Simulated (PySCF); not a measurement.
# Removal energies of Bk⁸⁷⁺ from EOM-IP-GCCSD

Reference: closed-shell Bk⁸⁷⁺, [Ne]; one electron is removed. Calculated with PySCF 2.14, two-component X2C-1e with screened spin-orbit coupling, an uncontracted even-tempered set (16 s from 21 bohr⁻², ratio 2.6; 14 p from 28 bohr⁻², ratio 2.6; 6 d from 29 bohr⁻², ratio 2.8; 3 f from 580 bohr⁻², ratio 2.8); frozen 1s2; the 48 highest virtual spinors dropped; of the others 52 kept and the rest restored at second order. No Breit or QED terms. Binding energies in eV.

| level | Koopmans | second order | EOM-CCSD |
| --- | --- | --- | --- |
| 2s1/2 | 34312.1 | 34307.8 | 34307.8 |
| 2p1/2 | 33562.1 | 33558.0 | 33558.1 |
| 2p3/2 | 28419.2 | 28417.4 | 28417.5 |

For comparison, the ionisation energy of Bk⁸⁷⁺ is 28380 ± 250 eV (theoretical estimate listed by NIST; NIST Atomic Spectra Database, ionization energies).
